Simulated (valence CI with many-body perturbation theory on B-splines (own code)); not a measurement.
# Ds¹⁰⁴⁺: electric-dipole lines

Computed by valence CI with perturbative core correlation (CI+MBPT): four valence electrons over a frozen Dirac-Fock core [He], a basis of 11 s, 11 p, 10 d, 8 f, 5 g, 2 h functions for each j, with the one-electron correlation potential Σ1 (screened to all orders), the two-electron term Σ2, the three-electron term Σ3, Breit, model QED; selected single and double excitations, second order for the rest, scaled by the run's own slope (own B-spline code, finite nucleus).

The last digits are not significant, and no measured levels were compared; by estimate large intervals hold to a few tenths of a per cent, small ones and those within an open d or f shell to about a per cent. Among the levels kept, up to 1600 cm⁻¹ of a level comes from second order outside the variational space, and about a tenth of that is noise between levels of different J, which matters for small intervals.

Lines 151 to 200 of 600 in falling wavelength, among levels below 344000 × 10³ cm⁻¹, chosen from the strongest by gf and those to the six lowest levels. Wavelengths and rates use the calculated energies. Electric multipoles are in the length gauge, E1 and E2 with the static RPA response of the core. Weak lines are less certain than strong ones. Lines between different terms over intervals too small for the method are left out, as are lines whose strength nearly cancels. The highest levels of a list are the least certain.

Levels are named by their leading jj configuration (3d3/2^4 stands for four electrons in 3d with j = 3/2), which in mixed levels can hold well under half, so a name can repeat and another be missing. Letters in brackets count levels of one name in rising energy.

| λ vac (Å) | Upper | Lower | A (s⁻¹) | log gf | Branch % |
| --- | --- | --- | --- | --- | --- |
| 17.21 | (2p1/2^2 2p3/2 3p1/2) J=1 | (2s 2p1/2 2p3/2 3p1/2) J=2 [a] | 6.55e+10 | -2.06 | 0.0 |
| 17.12 | (2s 2p1/2^2 4d5/2) J=2 | (2s 2p1/2 2p3/2 3p1/2) J=1 [c] | 2.01e+10 | -2.36 | 0.0 |
| 16.99 | (2s 2p1/2^2 3d5/2) J=3 | (2s 2p1/2^2 3p3/2) J=2 | 1.36e+12 | -0.39 | 0.0 |
| 16.81 | (2s 2p1/2^2 3d5/2) J=2 | (2s 2p1/2^2 3p3/2) J=1 | 1.33e+12 | -0.55 | 0.0 |
| 16.77 | (2s^2 2p1/2 3d5/2) J=2 | (2s^2 2p1/2 3p3/2) J=1 | 1.36e+12 | -0.54 | 0.0 |
| 16.70 | (2s^2 2p1/2 3d5/2) J=3 | (2s^2 2p1/2 3p3/2) J=2 | 1.47e+12 | -0.37 | 0.0 |
| 16.69 | (2s^2 2p1/2 3d5/2) J=2 | (2s^2 2p1/2 3p3/2) J=2 | 1.66e+11 | -1.46 | 0.0 |
| 16.67 | (2p1/2^2 2p3/2 3s) J=2 | (2s 2p1/2 2p3/2 3s) J=2 [a] | 2.28e+10 | -2.32 | 0.0 |
| 16.45 | (2s 2p1/2^2 3d5/2) J=2 | (2s 2p1/2^2 3p3/2) J=2 | 1.61e+11 | -1.49 | 0.0 |
| 16.09 | (2p1/2^2 2p3/2^2) J=2 | (2s 2p1/2 2p3/2^2) J=3 | 2.02e+11 | -1.41 | 0.0 |
| 15.35 | (2p1/2^2 2p3/2^2) J=2 | (2s 2p1/2 2p3/2^2) J=2 [a] | 5.56e+10 | -2.01 | 0.0 |
| 14.13 | (2s 2p1/2^2 4d5/2) J=3 | (2s 2p1/2 2p3/2 3p1/2) J=2 [b] | 2.05e+10 | -2.37 | 0.0 |
| 12.19 | (2s 2p1/2 2p3/2 3s) J=1 [a] | (2s^2 2p1/2 4s) J=0 | 5.76e+10 | -2.41 | 0.0 |
| 11.84 | (2s 2p1/2 2p3/2 3s) J=2 [b] | (2s^2 2p1/2 4s) J=1 | 1.15e+11 | -1.92 | 0.0 |
| 11.23 | (2s^2 2p1/2 4d5/2) J=2 | (2s 2p1/2^2 4s) J=1 | 5.11e+10 | -2.32 | 0.0 |
| 10.55 | (2p1/2^2 2p3/2 3s) J=1 | (2s 2p1/2^2 4s) J=0 | 6.75e+11 | -1.47 | 0.0 |
| 10.34 | (2p1/2^2 2p3/2 3s) J=1 | (2s 2p1/2^2 4s) J=1 | 4.10e+11 | -1.70 | 0.0 |
| 10.26 | (2s 2p1/2 2p3/2 3p1/2) J=1 [b] | (2s^2 2p1/2 4p1/2) J=0 | 1.16e+11 | -2.26 | 0.0 |
| 10.00 | (2s 2p1/2 2p3/2 3p1/2) J=2 [c] | (2s^2 2p1/2 4p1/2) J=1 | 5.27e+11 | -1.40 | 0.0 |
| 9.839 | (2p1/2^2 2p3/2 3p1/2) J=2 | (2s 2p1/2^2 4p1/2) J=1 | 1.48e+12 | -0.97 | 0.0 |
| 9.803 | (2p1/2^2 2p3/2 3p1/2) J=1 | (2s 2p1/2^2 4p1/2) J=1 | 1.88e+11 | -2.09 | 0.0 |
| 9.790 | (2p1/2^2 2p3/2 3p1/2) J=1 | (2s 2p1/2^2 4p1/2) J=0 | 2.89e+11 | -1.90 | 0.0 |
| 9.766 | (2s^2 2p1/2 4d3/2) J=1 | (2s^2 2p1/2 4p1/2) J=0 | 1.56e+13 | -0.18 | 0.3 |
| 9.624 | (2s 2p1/2^2 4d3/2) J=1 | (2s 2p1/2^2 4p1/2) J=1 | 8.20e+12 | -0.47 | 1.0 |
| 9.610 | (2s 2p1/2^2 4d3/2) J=1 | (2s 2p1/2^2 4p1/2) J=0 | 1.64e+13 | -0.17 | 2.1 |
| 9.608 | (2s 2p1/2^2 4d3/2) J=2 | (2s 2p1/2^2 4p1/2) J=1 | 2.34e+13 | 0.21 | 3.0 |
| 9.582 | (2s^2 2p1/2 4d3/2) J=2 | (2s^2 2p1/2 4p1/2) J=1 | 2.46e+13 | 0.23 | 3.9 |
| 9.556 | (2s 2p1/2^2 4p3/2) J=1 | (2s 2p1/2^2 4s) J=0 | 1.81e+13 | -0.13 | 1.5 |
| 9.512 | (2s^2 2p1/2 4d3/2) J=1 | (2s^2 2p1/2 4p1/2) J=1 | 8.56e+12 | -0.46 | 0.2 |
| 9.473 | (2s^2 2p1/2 4p3/2) J=1 | (2s^2 2p1/2 4s) J=1 | 9.74e+12 | -0.41 | 4.3 |
| 9.457 | (2s^2 2p1/2 4p3/2) J=2 | (2s^2 2p1/2 4s) J=1 | 2.90e+13 | 0.29 | 12.3 |
| 9.457 | (2s 2p1/2^2 4p3/2) J=2 | (2s 2p1/2^2 4s) J=1 | 2.91e+13 | 0.29 | 11.9 |
| 9.453 | (2s^2 2p1/2 4p3/2) J=1 | (2s^2 2p1/2 4s) J=0 | 1.95e+13 | -0.11 | 8.5 |
| 9.384 | (2s 2p1/2^2 4p3/2) J=1 | (2s 2p1/2^2 4s) J=1 | 9.47e+12 | -0.43 | 0.8 |
| 9.336 | (2s 2p1/2 2p3/2 3p1/2) J=1 [c] | (2s^2 2p1/2 4p1/2) J=0 | 3.04e+11 | -1.92 | 0.0 |
| 9.104 | (2s 2p1/2 2p3/2 3p1/2) J=1 [c] | (2s^2 2p1/2 4p1/2) J=1 | 1.34e+11 | -2.30 | 0.0 |
| 4.903 | (2s^2 2p3/2 3p3/2) J=3 | (2s 2p1/2 2p3/2 3p1/2) J=2 [b] | 2.19e+11 | -2.26 | 0.1 |
| 4.716 | (2s^2 2p3/2 3d3/2) J=3 | (2s^2 2p1/2 4p3/2) J=2 | 2.53e+11 | -2.23 | 0.0 |
| 4.570 | (2s^2 2p1/2 3d3/2) J=1 | (2s 2p1/2^2 3s) J=0 | 1.15e+12 | -1.97 | 0.0 |
| 4.518 | (2s^2 2p3/2 3d3/2) J=2 | (2s 2p1/2 2p3/2 3s) J=1 [c] | 2.73e+11 | -2.38 | 0.0 |
| 4.509 | (2s^2 2p3/2 3d3/2) J=2 | (2s 2p1/2 2p3/2 3s) J=2 [c] | 2.45e+11 | -2.43 | 0.0 |
| 4.494 | (2s^2 2p3/2 3d3/2) J=3 | (2s 2p1/2 2p3/2 3s) J=2 [c] | 8.65e+11 | -1.74 | 0.0 |
| 4.301 | (2s^2 2p3/2 3d3/2) J=2 | (2s 2p1/2 2p3/2 3s) J=2 [b] | 5.49e+11 | -2.12 | 0.0 |
| 4.286 | (2s^2 2p3/2 3d3/2) J=3 | (2s 2p1/2 2p3/2 3s) J=2 [b] | 4.27e+11 | -2.08 | 0.0 |
| 4.252 | (2s^2 2p3/2 3d3/2) J=2 | (2s 2p1/2 2p3/2 3s) J=1 [a] | 8.76e+11 | -1.93 | 0.0 |
| 4.223 | (2s^2 2p3/2 3d3/2) J=1 | (2s 2p1/2 2p3/2 3s) J=1 [a] | 2.07e+12 | -1.78 | 0.0 |
| 4.199 | (2s^2 2p3/2 3d3/2) J=0 | (2s 2p1/2 2p3/2 3s) J=1 [a] | 2.93e+12 | -2.11 | 0.0 |
| 4.172 | (2s^2 2p3/2 3d3/2) J=2 | (2s 2p1/2 2p3/2 3s) J=2 [a] | 4.32e+11 | -2.25 | 0.0 |
| 4.159 | (2s^2 2p3/2 3d3/2) J=3 | (2s 2p1/2 2p3/2 3s) J=2 [a] | 3.97e+11 | -2.14 | 0.0 |
| 4.052 | (2s^2 2p1/2 3d3/2) J=1 | (2s^2 2p1/2 3p1/2) J=0 | 5.02e+13 | -0.43 | 0.4 |

Run time: the run behind this took 2 min on one thread of Arm Neoverse V2. The host was shared with other jobs.
